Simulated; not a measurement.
Species: Po. Configuration: [Xe] 4f14 5d10 6s1.5 6p4 7p0.5 (fractional occupations, a model configuration).

All-electron calculation, scalar-relativistic Kohn-Sham, PW91, spin-polarised, spherical densities, finite nucleus; open shells are filled with parallel spins first (spin-orbit coupling, left out, can overturn this in heavy ions); Fermi nuclear charge, rms radius 5.5628 fm. Program: a radial shooting solver on a logarithmic mesh with Libxc functionals.

Energy parts (Ry):
| part | energy |
|---|---|
| total | -44374.2374 |
| kinetic | 50471.9928 |
| electron-nucleus | -110994.0754 |
| Hartree | 16956.9860 |
| exchange-correlation | -809.1407 |

Orbitals (lengths in bohr, moments of r in powers of bohr; r(90%) holds 90 % of the orbital's charge):
| orbital | occ. | eigenvalue (Ry) | r(90%) | <r> | <1/r> | <r^2> |
|---|---|---|---|---|---|---|
| 1s up | 1 | -6851.628 | 0.0285 | 0.01554 | 105.2 | 0.0003356 |
| 1s down | 1 | -6851.625 | 0.0285 | 0.01554 | 105.2 | 0.0003356 |
| 2s up | 1 | -1236.938 | 0.102 | 0.06539 | 24.73 | 0.005075 |
| 2s down | 1 | -1236.936 | 0.102 | 0.06539 | 24.73 | 0.005075 |
| 2p up | 3 | -1055.653 | 0.0974 | 0.05967 | 21.54 | 0.004358 |
| 2p down | 3 | -1055.651 | 0.0974 | 0.05967 | 21.54 | 0.004358 |
| 3s up | 1 | -300.4066 | 0.248 | 0.1687 | 9.161 | 0.03258 |
| 3s down | 1 | -300.4044 | 0.248 | 0.1687 | 9.161 | 0.03258 |
| 3p up | 3 | -248.7675 | 0.256 | 0.1711 | 8.241 | 0.03395 |
| 3p down | 3 | -248.7651 | 0.256 | 0.1711 | 8.241 | 0.03395 |
| 3d up | 5 | -197.5703 | 0.240 | 0.1551 | 7.719 | 0.02814 |
| 3d down | 5 | -197.5682 | 0.240 | 0.1551 | 7.719 | 0.02814 |
| 4s up | 1 | -70.05198 | 0.530 | 0.3701 | 3.958 | 0.1545 |
| 4s down | 1 | -70.04832 | 0.530 | 0.3701 | 3.958 | 0.1545 |
| 4p up | 3 | -53.12723 | 0.572 | 0.3954 | 3.546 | 0.1775 |
| 4p down | 3 | -53.12327 | 0.572 | 0.3954 | 3.546 | 0.1775 |
| 4d up | 5 | -33.99211 | 0.616 | 0.4143 | 3.193 | 0.1979 |
| 4d down | 5 | -33.98762 | 0.616 | 0.4143 | 3.193 | 0.1979 |
| 4f up | 7 | -12.98705 | 0.677 | 0.4290 | 2.814 | 0.2190 |
| 4f down | 7 | -12.98205 | 0.677 | 0.4289 | 2.814 | 0.2190 |
| 5s up | 1 | -12.88454 | 1.15 | 0.8093 | 1.693 | 0.7332 |
| 5s down | 1 | -12.87454 | 1.15 | 0.8092 | 1.693 | 0.7329 |
| 5p up | 3 | -8.06394 | 1.32 | 0.9208 | 1.454 | 0.9547 |
| 5p down | 3 | -8.05265 | 1.32 | 0.9199 | 1.455 | 0.9524 |
| 5d up | 5 | -2.70325 | 1.76 | 1.176 | 1.117 | 1.594 |
| 5d down | 5 | -2.67471 | 1.74 | 1.167 | 1.124 | 1.568 |
| 6s up | 1 | -1.50681 | 2.94 | 2.031 | 0.6325 | 4.640 |
| 6s down | 0.5 | -1.39752 | 2.93 | 2.020 | 0.6386 | 4.602 |
| 6p up | 3 | -0.64291 | 3.94 | 2.663 | 0.4748 | 8.075 |
| 6p down | 1 | -0.52765 | 4.08 | 2.724 | 0.4677 | 8.532 |
| 7p up | 0.5 | -0.06296 | 15.1 | 10.36 | 0.1156 | 120.8 |

The highest occupied level is 7p up at -0.857 eV. The spin density at the nucleus is 194.0 e/bohr^3 (1s -0.1, 2s 0.5, 3s 0.3, 4s 0.1, 5s 0.5, 6s 192.8).

Run time: the calculation behind this took 0.55 s (wall time) on one thread (processor not recorded).
